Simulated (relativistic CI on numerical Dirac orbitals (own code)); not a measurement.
## Cf XV: q coefficients and field-shift factors

Method of calculation: Dirac-Coulomb-Breit CI, KLI orbitals optimised for each configuration, derivatives by finite differences, unscaled Slater integrals, QED left out (own radial code, finite nucleus).

Configurations in the expansion (outside the closed core [Xe] 4f14 5d10 6s2): 5f³6p, 5f6p³, 5f²6p², 5f³6d, 5f6p²7s, 5f²7s², 5f6p7s². The list is cut by size and lacks configurations that can hold low levels.

With x = (α/α₀)² − 1 an excitation energy changes as ω = ω₀ + qx; K = 2q/ω₀ is the relative enhancement. Terms are leading LS components, so labels can repeat. The field-shift factor is F = δν/δ⟨r²⟩ for the transition from the lowest level.

Lowest level 5f²6p² ³H4.

```tsv
Level	ω₀ (cm⁻¹)	q (cm⁻¹)	K	F (GHz/fm²)
5f²6p² ³F2	7509.2	15240	4.06	-10.3
5f²6p² ³H5	20487.5	24630	2.4	-0.667
5f²6p² ³F4	26073.4	32070	2.46	-6.99
5f²6p² ³F3	26113.7	25980	1.99	-1.37
5f²6p² ³H6	36112.2	34470	1.91	-0.35
5f³6p ⁵K5	38563.2	392800	20.4	-291
5f²6p² ³P0	38585.2	10180	0.528	-0.722
5f²6p² ³P2	39027.1	53600	2.75	-22.5
5f²6p² ³P1	43899.7	82810	3.77	-43.7
5f²6p² ³F4	48896.9	72690	2.97	-16.9
5f²6p² ³H6	53556.0	88470	3.3	-23.6
5f³6p ³H4	55847.3	378000	13.5	-277
5f³6p ⁵K6	57421.2	378100	13.2	-276
5f³6p ⁵I5	62026.9	411800	13.3	-289
5f²6p² ³P2	62823.0	175900	5.6	-61.3
5f³6p ⁵G2	64461.6	290600	9.01	-244
5f³6p ³D1	69727.3	397500	11.4	-289
5f³6p ⁵K7	70165.1	417900	11.9	-286
5f³6p ⁵H3	70804.1	403100	11.4	-292
5f³6p ³H4	73263.3	403100	11	-284
5f³6p ⁵H3	73332.7	408400	11.1	-287
5f³6p ³D2	74866.6	399000	10.7	-282
5f³6p ³H5	75384.8	416700	11.1	-291
```

At this charge transitions that keep the count of f electrons are usually good to a few per cent. Terms inside the open d or f shell come out 10 to 20 % too wide with unscaled integrals. Levels and lines within the n = 5 or 6 shells can be off by up to 10 % or somewhat more, and those that change n by about 2 %, since core polarisation is missing. Levels that differ in their count of f electrons can be misplaced by several ten thousand cm⁻¹, since the correlation energy of f electrons is missing or only estimated; rates across such gaps can be off by orders of magnitude.
